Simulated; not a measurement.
Q: Neutral radon, [Rn]. Calculated with a radial shooting solver on a logarithmic mesh with Libxc functionals: non-relativistic Kohn-Sham, r2SCAN, spin-polarised, spherical densities, point nucleus; meta-GGA in the generalised Kohn-Sham scheme. Every spin shell is full or empty, so the densities are truly spherical. Functionals are evaluated on that one density, not self-consistently. Rank these orbital-free kinetic functionals by their error against the exact value of the orbitals, and give that value: Thomas-Fermi, von Weizsacker, TF + vW/9, revAPBEK, Thakkar, Pearson, PG1, DePristo-Kress, Ernzerhof.

A: Exact: 21866.5 hartree. From best to worst, with 100 (|E| - |E exact|)/|E exact| (equal figures are ties): DePristo-Kress -0.18, revAPBEK +0.20, Ernzerhof -0.45, TF + vW/9 -0.65, Thakkar -0.78, Pearson -0.79, Thomas-Fermi -4.49, PG1 +12.08, von Weizsacker -65.44.

Time and hardware: the calculation behind this took 0.37 s of wall time on one thread (processor not recorded).
